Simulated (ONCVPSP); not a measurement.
# Scattering properties, ONCV potential for Pu (Z = 94)

```
Element                 : plutonium
Generator               : ONCVPSP 4.0.1
Type                    : optimised norm-conserving Vanderbilt (ONCV)
Functional              : PW91
Relativity              : scalar-relativistic
Frozen core             : [Xe] 4f14 5d10
Valence charge          : 16
Reference configuration : 5f6 6s2 6p6 7s2
Partial waves           : 6s+7s: rc 2.60 bohr, ncon 4, nbas 8, qcut 4.6 1/bohr, 2 projectors; 6p: rc 2.70 bohr, ncon 5, nbas 8, qcut 5 1/bohr, 3 projectors, debl 1.4 Ha; d scattering state at 0.37 Ha: rc 2.75 bohr, ncon 3, nbas 8, qcut 3.8 1/bohr, 1 projector; 5f: rc 1.85 bohr, ncon 4, nbas 9, qcut 9.5 1/bohr, 1 projector
Local potential         : polynomial inside 1.30 bohr (lpopt 1, dvloc0 0 Ha)
Core correction         : Teter function, parameters optimised by the program
```

In the d channel the program set the typed energies aside and used 0.050 Ha.

The phase is arctan(r·R′/R) of the radial function R(r), unwrapped; energies in Ha, scanned from -3 to 5 Ha. A pole is an energy at which the radial function vanishes at the test radius. The pseudo phase is shifted by a multiple of π to meet the all-electron one at the reference energy, and phase errors are pseudo minus all-electron; the curves can meet again beyond the range given. Levels narrower than the energy grid can be missing from the lists of poles.

```tsv
channel	radius (bohr)	reference energy (Ha)	poles, all-electron	poles, pseudo	unbroken range about the reference energy with phases within 0.05 rad	phase error 1 Ha above the reference energy (rad)
s	2.63	-0.14	-1.73, 2.14	-1.73, -0.43, 2.15	-0.4 to 3.8	+0.002
p	2.75	-0.82	-0.62, 2.90	-0.62, 2.90	below 4.9	+0.000
d	2.80	0.05	0.66, 4.24	0.63, 2.13	below 1.0	-0.055
f	1.87	-0.07	0.42	0.43	below 1.5	+0.015
```

Note: ghosts flagged at negative energy: s at -12.0 eV; GHOST(+) flagged for p at 167.3 eV. A true bound ghost makes a file unfit for plane-wave use.

Phases in the f channel:

```
E (Ha)  all-electron  pseudo
 -2.98         1.298   1.299
 -2.54         1.267   1.269
 -2.10         1.224   1.226
 -1.66         1.157   1.160
 -1.22         1.031   1.036
 -0.78         0.692   0.702
 -0.34        -0.546  -0.540
  0.10        -1.374  -1.373
  0.54        -1.620  -1.614
  0.98        -1.767  -1.750
  1.42        -1.916  -1.877
  1.86        -2.149  -2.048
  2.30        -2.654  -2.356
  2.74        -3.550  -2.989
  3.18        -4.112  -3.749
  3.62        -4.351  -4.154
  4.06        -4.474  -4.347
  4.50        -4.549  -4.454
  4.94        -4.601  -4.523
```

The phases are scanned on a grid, which can step over a narrow ghost, so a range of agreement may be shorter than given.

Cost: the ONCVPSP run behind this needed 12 s (wall time) on one thread (processor not recorded).
